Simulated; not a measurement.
Coupled-cluster diagnostics for Ru3H6.

Geometry of the singlet (PBE0-D4/def2-SVP):

```xyz
9

Ru   -0.445    0.903    0.752
Ru    1.563   -0.038    0.632
Ru    0.174   -0.095   -1.441
H    -0.407   -1.492   -1.169
H    -0.471    2.389    0.175
H     0.910   -1.256    1.345
H    -1.650   -0.026    1.218
H    -1.269    0.510   -0.666
H     1.594   -0.895   -0.845
```

In the def2 sets Ru takes a core potential; there is no spin–orbit coupling. Correlated methods freeze no core orbitals; core or outer-core shells of Ru are correlated, in sets that lack core-valence functions. No other spin state of charge 0 was run. Another isomer (quintet) lies 0.50 eV lower at PBE0-D4/def2-TZVP; other spin states weren't run for this one.

Problem. Estimate the CCSD(T) correlation energy, the shares of MP2 and (T), T1 and the reference's ⟨S²⟩ for: charge 0, singlet, own geometry in def2-TZVP; and the rough time on 4 threads of Arm Neoverse V2 on a shared host.

Solution. 
```json
{"state": "charge 0, singlet, own geometry", "basis": "def2-TZVP", "correlation (eV)": "-46.367", "MP2 share (%)": "96.5", "(T) share (%)": "6.8", "T1": "0.098", "⟨S²⟩ (pure)": "0.00 (0.00)", "wall time": "2.2 min", "remarks": "large T1 (0.098), restricted SCF unstable"}
```
Customary marks for T1 are 0.02 (closed shells), 0.045 (open shells) and about 0.05 (3d metals). T1 exceeds 0.02 in 1 of 1 rows and 0.045 in 1; the higher it lies, the less the single-reference result can be trusted.
